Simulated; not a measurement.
Molecular dynamics of H$_{11}$NOSi$_{2}$

The input (input.yaml):

```yaml
crystal:
  periodic: [false, false, false]
  atoms:
    - { symbol: Si, position_ang: [-0.2525, -0.1399, -1.3295] }
    - { symbol: H, position_ang: [0.398, -1.161, 0.1048] }
    - { symbol: H, position_ang: [-1.0641, 0.6885, -2.2903] }
    - { symbol: H, position_ang: [-0.7219, -1.4528, -1.8059] }
    - { symbol: Si, position_ang: [1.7042, 1.0642, -1.1647] }
    - { symbol: H, position_ang: [-1.1931, -0.0208, 1.2543] }
    - { symbol: O, position_ang: [-1.5493, 0.5042, 0.1432] }
    - { symbol: H, position_ang: [0.1532, -1.2023, 1.0568] }
    - { symbol: "N", position_ang: [-0.5372, -0.7863, 2.1328] }
    - { symbol: H, position_ang: [2.0745, 1.4473, 0.2037] }
    - { symbol: H, position_ang: [2.8175, 0.2634, -1.691] }
    - { symbol: H, position_ang: [1.7067, 2.3017, -1.9564] }
    - { symbol: H, position_ang: [-2.4273, 0.1886, -0.0611] }
    - { symbol: H, position_ang: [0.0093, -0.2434, 2.7831] }
    - { symbol: H, position_ang: [-1.1179, -1.4516, 2.6203] }
magnetization:
  spin_polarized: true
basis:
  gaussian: { orbitals: STO-3G }
hamiltonian:
  xc: pbe0
md:
  timestep: 0.5
  n_steps: 150
  ensemble: nve
  temperature: 600.0
  initial_velocities: maxwell_boltzmann
  seed: 740898
```

Run as:

```bash
$ dft run input.yaml --threads 1 --pin off --max-ram 2048MiB --backend cpu --events-out ev --progress --plain --runs-dir out
```

It starts from a rough guess of a transition structure, not a stationary point.

Output, in part (one step line in 6, the closing report, with atoms numbered from 0):

```
md step     0: t =     0.00 fs  T =   600.0 K  F+E_penalty+E_count = -19226.30770110 eV  E_kin = 1.008228 eV  conserved = -19225.29947311 eV  (24 SCF iters)
md step     6: t =     3.00 fs  T =   599.8 K  F+E_penalty+E_count = -19226.30946041 eV  E_kin = 1.007965 eV  conserved = -19225.30149508 eV  (28 SCF iters)
md step    12: t =     6.00 fs  T =   609.9 K  F+E_penalty+E_count = -19226.32133159 eV  E_kin = 1.024795 eV  conserved = -19225.29653703 eV  (29 SCF iters)
md step    18: t =     9.00 fs  T =   847.0 K  F+E_penalty+E_count = -19226.72131725 eV  E_kin = 1.423322 eV  conserved = -19225.29799489 eV  (26 SCF iters)
md step    24: t =    12.00 fs  T =   950.0 K  F+E_penalty+E_count = -19226.89725822 eV  E_kin = 1.596413 eV  conserved = -19225.30084514 eV  (27 SCF iters)
md step    30: t =    15.00 fs  T =   951.1 K  F+E_penalty+E_count = -19226.89739984 eV  E_kin = 1.598211 eV  conserved = -19225.29918873 eV  (27 SCF iters)
md step    36: t =    18.00 fs  T =   866.4 K  F+E_penalty+E_count = -19226.75366762 eV  E_kin = 1.455903 eV  conserved = -19225.29776441 eV  (27 SCF iters)
md step    42: t =    21.00 fs  T =   746.9 K  F+E_penalty+E_count = -19226.55475615 eV  E_kin = 1.255028 eV  conserved = -19225.29972833 eV  (27 SCF iters)
md step    48: t =    24.00 fs  T =   785.7 K  F+E_penalty+E_count = -19226.62048261 eV  E_kin = 1.320242 eV  conserved = -19225.30024052 eV  (27 SCF iters)
md step    54: t =    27.00 fs  T =  1112.1 K  F+E_penalty+E_count = -19227.16995097 eV  E_kin = 1.868736 eV  conserved = -19225.30121539 eV  (23 SCF iters)
md step    60: t =    30.00 fs  T =  1342.1 K  F+E_penalty+E_count = -19227.55409805 eV  E_kin = 2.255225 eV  conserved = -19225.29887263 eV  (27 SCF iters)
md step    66: t =    33.00 fs  T =  1588.3 K  F+E_penalty+E_count = -19227.96895131 eV  E_kin = 2.668874 eV  conserved = -19225.30007760 eV  (27 SCF iters)
md step    72: t =    36.00 fs  T =  1422.6 K  F+E_penalty+E_count = -19227.68771650 eV  E_kin = 2.390537 eV  conserved = -19225.29717987 eV  (24 SCF iters)
md step    78: t =    39.00 fs  T =  1271.3 K  F+E_penalty+E_count = -19227.43262518 eV  E_kin = 2.136198 eV  conserved = -19225.29642761 eV  (27 SCF iters)
md step    84: t =    42.00 fs  T =  1326.6 K  F+E_penalty+E_count = -19227.52951789 eV  E_kin = 2.229190 eV  conserved = -19225.30032792 eV  (27 SCF iters)
md step    90: t =    45.00 fs  T =  1442.0 K  F+E_penalty+E_count = -19227.72927230 eV  E_kin = 2.423126 eV  conserved = -19225.30614612 eV  (27 SCF iters)
md step    96: t =    48.00 fs  T =  1454.4 K  F+E_penalty+E_count = -19227.74409599 eV  E_kin = 2.444021 eV  conserved = -19225.30007499 eV  (27 SCF iters)
md step   102: t =    51.00 fs  T =  1712.9 K  F+E_penalty+E_count = -19228.18714824 eV  E_kin = 2.878288 eV  conserved = -19225.30886008 eV  (27 SCF iters)
md step   108: t =    54.00 fs  T =  1506.4 K  F+E_penalty+E_count = -19227.83701969 eV  E_kin = 2.531374 eV  conserved = -19225.30564570 eV  (26 SCF iters)
md step   114: t =    57.00 fs  T =  1354.5 K  F+E_penalty+E_count = -19227.57566678 eV  E_kin = 2.276108 eV  conserved = -19225.29955840 eV  (27 SCF iters)
md step   120: t =    60.00 fs  T =  1335.9 K  F+E_penalty+E_count = -19227.55203389 eV  E_kin = 2.244846 eV  conserved = -19225.30718821 eV  (26 SCF iters)
md step   126: t =    63.00 fs  T =  1111.4 K  F+E_penalty+E_count = -19227.16502858 eV  E_kin = 1.867552 eV  conserved = -19225.29747697 eV  (26 SCF iters)
md step   132: t =    66.00 fs  T =  1217.3 K  F+E_penalty+E_count = -19227.34018838 eV  E_kin = 2.045570 eV  conserved = -19225.29461798 eV  (27 SCF iters)
md step   138: t =    69.00 fs  T =  1403.7 K  F+E_penalty+E_count = -19227.65903024 eV  E_kin = 2.358709 eV  conserved = -19225.30032120 eV  (26 SCF iters)
md step   144: t =    72.00 fs  T =  1390.0 K  F+E_penalty+E_count = -19227.63264434 eV  E_kin = 2.335727 eV  conserved = -19225.29691762 eV  (26 SCF iters)
md step   150: t =    75.00 fs  T =  1374.8 K  F+E_penalty+E_count = -19227.60761859 eV  E_kin = 2.310201 eV  conserved = -19225.29741776 eV  (24 SCF iters)
Total energy: -19227.60764449 eV, -706.6015479945 hartree
Atom 0 at    -0.343822     0.071574    -1.518642 Å, force    -1.952885     0.527532    -0.962721 eV/Å
Atom 1 at     3.458170    -3.518979     3.001323 Å, force    -2.097038     1.732326    -1.738646 eV/Å
Atom 2 at    -0.954199     0.251623    -2.939549 Å, force     0.781077    -0.337572     1.978857 eV/Å
Atom 3 at    -0.411263    -1.357742    -1.162990 Å, force     0.731703     0.307334    -0.681888 eV/Å
Atom 4 at     1.676442     1.108013    -1.344632 Å, force    -0.064225    -0.716166     0.410088 eV/Å
Atom 5 at    -1.192085    -0.772714     2.015644 Å, force     0.318791     0.062853    -0.600964 eV/Å
Atom 6 at    -1.428090     0.669965    -0.253559 Å, force    -2.890282    -0.320526    -1.883782 eV/Å
Atom 7 at     2.929497    -3.082435     2.565306 Å, force     2.094582    -1.730887     1.740766 eV/Å
Atom 8 at    -0.765117    -1.064777     2.936919 Å, force    -0.971822    -0.360910    -0.114813 eV/Å
Atom 9 at     2.259373     0.180824    -0.386181 Å, force     0.510584     0.536048    -0.176587 eV/Å
Atom 10 at     2.396198     1.006142    -2.609241 Å, force    -0.150831     0.099548     0.374283 eV/Å
Atom 11 at     1.764397     2.486544    -0.823942 Å, force    -0.305915    -0.779455    -0.335382 eV/Å
Atom 12 at    -2.430217     0.456183    -0.693360 Å, force     3.332483     0.615601     1.376796 eV/Å
Atom 13 at    -1.187677    -0.276999     3.516327 Å, force     0.071166    -0.481788     0.341845 eV/Å
Atom 14 at    -1.436225    -1.889012     3.141607 Å, force     0.592611     0.846062     0.272148 eV/Å
Dipole moment:    -0.377603     0.074140    -0.297054 e Å
```

All steps were run. The conserved energy stayed within 0.72 meV per atom of its start (net change 0.14 meV per atom), so the integration is sound. The kinetic energy rose, since the run started high on the potential surface and went downhill. It ends in pieces (H2 + H3N + H6OSi2), so much of that is their flight and rotation, not heat. A run of 0.075 ps of so small a system gives no equilibrium averages. The orbitals were unrestricted but ended closed-shell. Limits of this set-up: minimal basis.

The planned step would form Si1–O7, H6–N9, H2–H8 and break Si1–H2, H6–O7, H8–N9. These pairs go: Si1–O7 2.07 → 1.77 Å, H6–N9 1.34 → 1.06 Å, H2–H8 0.98 → 0.81 Å, Si1–H2 1.88 → 6.91 Å, H6–O7 1.28 → 2.70 Å, H8–N9 1.34 → 4.23 Å. In the last frame they stand as after the step (other bonds may differ from the relaxed reactants and products). It ends as H2 + H3N + H6OSi2. Pairs count as bonded within 1.25 times the sum of covalent radii (0.12 Å more for H–H).

Last frame:

```xyz
15
Properties=species:S:1:pos:R:3
Si -0.344 0.072 -1.519
H 3.458 -3.519 3.001
H -0.954 0.252 -2.939
H -0.411 -1.358 -1.163
Si 1.676 1.108 -1.345
H -1.192 -0.773 2.016
O -1.428 0.670 -0.254
H 2.929 -3.082 2.565
N -0.765 -1.065 2.937
H 2.259 0.181 -0.386
H 2.396 1.006 -2.609
H 1.764 2.486 -0.824
H -2.430 0.456 -0.693
H -1.188 -0.277 3.516
H -1.436 -1.889 3.142
```

Time of the run: 16 min on 1 thread of Arm Neoverse N1 (shared host), peak memory 0.16 GiB.
